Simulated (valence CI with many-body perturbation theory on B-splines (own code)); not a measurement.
Hyperfine factors and g values of Hs⁴³⁺

Computed by relativistic CI+MBPT: five valence electrons over a frozen Dirac-Fock core [Kr] 4d10 4f14, a basis of 9 s, 9 p, 8 d, 6 f, 3 g, 1 h functions for each j, with the one-electron correlation potential Σ1, the two-electron term Σ2, the three-electron term Σ3, Breit, model QED; selected CI, second order for the rest (own B-spline code, finite nucleus).

No measured spectrum was set against this ion. As an estimate, large intervals hold to a few tenths of a per cent, small ones and those within an open d or f shell to about a per cent. The list stops below the first excitations out of the core. The start configuration was taken from a lighter ion of the sequence.

A/g_I is the dipole constant over the nuclear g factor μ/I (μ in nuclear magnetons, uniformly magnetised nucleus), B/Q the quadrupole constant per barn. Both hold the static response of the core; the bare values leave it out. Large factors of s and p1/2 electrons are usually good to 5 to 10 %; those of open d and f shells near neutrality can be off by tens of per cent, and small factors of p3/2, d and f electrons come from cancelling terms and can be off by a factor of two or in sign, in half-filled shells by more. B is blank for J = 1/2, where it vanishes, and for nearly pure S terms. Energies count from the lowest level.

Levels are named by their leading jj configuration (3d3/2^4 stands for four electrons in 3d with j = 3/2), which in mixed levels can hold well under half, so a name can repeat and another be missing.

| Level | E (cm⁻¹) | g | A/g_I (MHz) | A/g_I bare | B/Q (MHz/b) | B/Q bare |
| --- | --- | --- | --- | --- | --- | --- |
| (5s^2 5p1/2^2 5p3/2) J=3/2 | 0 | 1.341 | 65300 | 60300 | 160000 | 153000 |
| (5s^2 5p1/2^2 5d3/2) J=3/2 | 1261200 | 0.789 | 35200 | 33300 | 29700 | 27000 |
| (5s^2 5p1/2^2 5d5/2) J=5/2 | 1596200 | 1.200 | 12500 | 11800 | 19300 | 16500 |
| (5s^2 5p1/2 5p3/2^2) J=3/2 | 1639800 | 1.463 | -278000 | -272000 | 10900 | 10400 |
| (5s^2 5p1/2 5p3/2^2) J=5/2 | 1673600 | 1.196 | 410000 | 394000 | 218 | 256 |
| (5s^2 5p1/2 5p3/2^2) J=1/2 | 1719900 | 0.659 | 1790000 | 1730000 |  |  |
| (5s 5p1/2^2 5p3/2^2) J=5/2 | 2474700 | 1.469 | 934000 | 898000 | 29800 | 28700 |
| (5s 5p1/2^2 5p3/2^2) J=1/2 | 2574600 | 2.036 | 4370000 | 4220000 |  |  |
| (5s 5p1/2^2 5p3/2^2) J=3/2 | 2581800 | 1.186 | -782000 | -758000 | -21700 | -21000 |

The calculation behind this took 2.3 min of wall time on one thread of Arm Neoverse V1. The host was shared with other jobs, which can slow a run.
